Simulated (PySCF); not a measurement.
Species: C6H6ClO2 (charge -1).
Geometry (GFN2-xTB, Å), atoms numbered from 1 in this order:
```xyz
15
C6H6ClO2 angstrom
O     -2.5074   -0.5474   -1.3113
C     -2.0810    0.1997   -0.4328
O     -2.6363    1.0536    0.2569
C     -0.5278    0.0396   -0.1245
C      0.5027   -0.9019   -0.8067
C      1.2371   -0.1135    0.2602
Cl     2.9993   -0.2677    0.6414
C      0.1062   -0.3713    1.2350
C      0.5512    1.1568   -0.1998
H      0.3795   -1.9693   -0.6406
H      0.7527   -0.6894   -1.8433
H     -0.0463   -1.4001    1.5551
H     -0.0087    0.3261    2.0612
H      0.4692    1.9682    0.5192
H      0.8054    1.5246   -1.1918
```

Computed at PBE0/pcSseg-1 (PySCF, non-relativistic), with Q(17O) = −0.0256 b, Q(35Cl) = −0.0817 b: O1, 17O (I = 5/2): χzz = 8.379 MHz, η = 0.306; O3, 17O (I = 5/2): χzz = 8.057 MHz, η = 0.377; Cl7, 35Cl (I = 3/2): χzz = -61.66 MHz, η = 0.006.

Q: Find the zero-field quadrupole resonance frequencies of 17O at O1.

A: From the eigenvalues of H = χ/[4I(2I − 1)] × [3Iz² − I(I + 1) + η(Ix² − Iy²)], steps between neighbouring levels, labelled as for η = 0: ±1/2↔±3/2 1.379 MHz, ±3/2↔±5/2 2.469 MHz (carboxylate oxygen).

Q: Find the zero-field quadrupole resonance frequencies of 17O at O3.

A: From the eigenvalues of H = χ/[4I(2I − 1)] × [3Iz² − I(I + 1) + η(Ix² − Iy²)], steps between neighbouring levels, labelled as for η = 0: ±1/2↔±3/2 1.382 MHz, ±3/2↔±5/2 2.354 MHz (carboxylate oxygen).

Q: Find the zero-field quadrupole resonance frequencies of 35Cl at Cl7.

A: From ν = (|χ|/2)√(1 + η²/3): ν = 30.83 MHz (alkyl chlorine). For 37Cl the ratio of quadrupole moments, 0.7881, gives 24.30 MHz.

Q: Apply the simplest Townes–Dailey estimate (no s hybridisation, no π bonding), ionic character = 1 − χzz/χ0, where χ0 is the coupling for one missing p electron along the bond: −109.74 MHz for 35Cl.

A: Cl7 on C6: 1 − (-61.66)/(-109.74) = 0.44. In this model a purely covalent bond gives χ0 and a free halide ion gives zero; s hybridisation or π bonding, where present, is counted here as ionic character.

In a crystal, neighbours and librations shift these lines. One conformer (not necessarily the lowest) at the GFN2-xTB geometry, without solvent, vibrations or thermal averaging. The pcSseg-1 basis has no diffuse functions, a weakness for an anion. GFN2-xTB bond lengths can be off by several hundredths of an ångström, more for odd bonds, and the gradients follow them. The small basis limits the accuracy of the gradients.

The PBE0/pcSseg-1 NMR shielding run behind this (15 atoms in its input) took 55 s on one thread of Arm Neoverse N1, with a peak memory of 0.92 GiB. The host was shared with other jobs.
